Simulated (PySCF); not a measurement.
Isomers of C7H15OPS, mass 178.058 u with the commonest isotopes. The calculation used PySCF 2.14.0, PBE0-D3(BJ)/def2-SVP geometry optimisation, gas phase. One conformer each, none proved a minimum here; rigid rotors.

Question: Order these by rotational constant B, smallest first.
A. `[CH2:1]=[CH:2][CH2:3][P@:4](=[O:5])([CH2:6][CH3:7])[CH2:8][S:9][CH3:10]` with C1–C2–C3–P4 119°, C2–C3–P4–O5 58°, C3–P4–C6–C7 -57°, C3–P4–C8–S9 172°, P4–C8–S9–C10 71°
B. `[CH3:1][C:2](=[O:3])[CH2:4][P@@H:5](=[S:6])[CH2:7][CH:8]([CH3:9])[CH3:10]` with C1–C2–C4–P5 88°, C2–C4–P5–S6 -71°, C4–P5–C7–C8 154°, P5–C7–C8–C9 -69°
C. `[OH:1][CH2:2][P:3]1(=[S:4])[CH2:5][CH2:6][CH2:7][CH2:8][CH2:9][CH2:10]1` with H–O1–C2–P3 -44°, O1–C2–P3–S4 51°, C2–P3–C5–C6 -170°, P3–C5–C6–C7 -77°, C5–C6–C7–C8 59°, C6–C7–C8–C9 -74°

Answer: A (575.5 MHz), B (628.2 MHz), C (708.1 MHz).

Question: Order these by dipole moment, smallest first.
A. `[OH:1][CH2:2][P:3]1(=[S:4])[CH2:5][CH2:6][CH2:7][CH2:8][CH2:9][CH2:10]1` with H–O1–C2–P3 -44°, O1–C2–P3–S4 51°, C2–P3–C5–C6 -170°, P3–C5–C6–C7 -77°, C5–C6–C7–C8 59°, C6–C7–C8–C9 -74°
B. `[CH3:1][C:2](=[O:3])[CH2:4][P@@H:5](=[S:6])[CH2:7][CH:8]([CH3:9])[CH3:10]` with C1–C2–C4–P5 88°, C2–C4–P5–S6 -71°, C4–P5–C7–C8 154°, P5–C7–C8–C9 -69°
C. `[CH2:1]=[CH:2][CH2:3][P@:4](=[O:5])([CH2:6][CH3:7])[CH2:8][S:9][CH3:10]` with C1–C2–C3–P4 119°, C2–C3–P4–O5 58°, C3–P4–C6–C7 -57°, C3–P4–C8–S9 172°, P4–C8–S9–C10 71°

Answer: B (2.67 D), C (2.87 D), A (4.48 D).

Question: Order these by rotational constant A, largest first.
A. `[OH:1][CH2:2][P:3]1(=[S:4])[CH2:5][CH2:6][CH2:7][CH2:8][CH2:9][CH2:10]1` with H–O1–C2–P3 -44°, O1–C2–P3–S4 51°, C2–P3–C5–C6 -170°, P3–C5–C6–C7 -77°, C5–C6–C7–C8 59°, C6–C7–C8–C9 -74°
B. `[CH2:1]=[CH:2][CH2:3][P@:4](=[O:5])([CH2:6][CH3:7])[CH2:8][S:9][CH3:10]` with C1–C2–C3–P4 119°, C2–C3–P4–O5 58°, C3–P4–C6–C7 -57°, C3–P4–C8–S9 172°, P4–C8–S9–C10 71°
C. `[CH3:1][C:2](=[O:3])[CH2:4][P@@H:5](=[S:6])[CH2:7][CH:8]([CH3:9])[CH3:10]` with C1–C2–C4–P5 88°, C2–C4–P5–S6 -71°, C4–P5–C7–C8 154°, P5–C7–C8–C9 -69°

Answer: B (1761 MHz), A (1501 MHz), C (1356 MHz).

| SMILES | point group | Ia (u·Å²) | Ib (u·Å²) | Ic (u·Å²) | κ | μa (D) | μb (D) | μc (D) |
| --- | --- | --- | --- | --- | --- | --- | --- | --- |
| CC(=O)C[P@@H](=S)CC(C)C | C1 | 372.62 | 804.55 | 995.13 | -0.72 | 0.53 | 1.74 | 1.96 |
| OCP1(=S)CCCCCC1 | C1 | 336.61 | 713.75 | 778.22 | -0.86 | 3.00 | 1.94 | 2.70 |
| C=CC[P@](=O)(CC)CSC | C1 | 286.93 | 878.12 | 1002.93 | -0.89 | 1.10 | 1.84 | 1.91 |

Cost: 3 timed runs behind this (PBE0-D3(BJ)/def2-SVP geometry optimisation; inputs of 25 atoms) took 5.1 to 7.4 min of wall time each, on one thread of various Arm Neoverse processors. The hosts were shared with other jobs, which can slow a run.
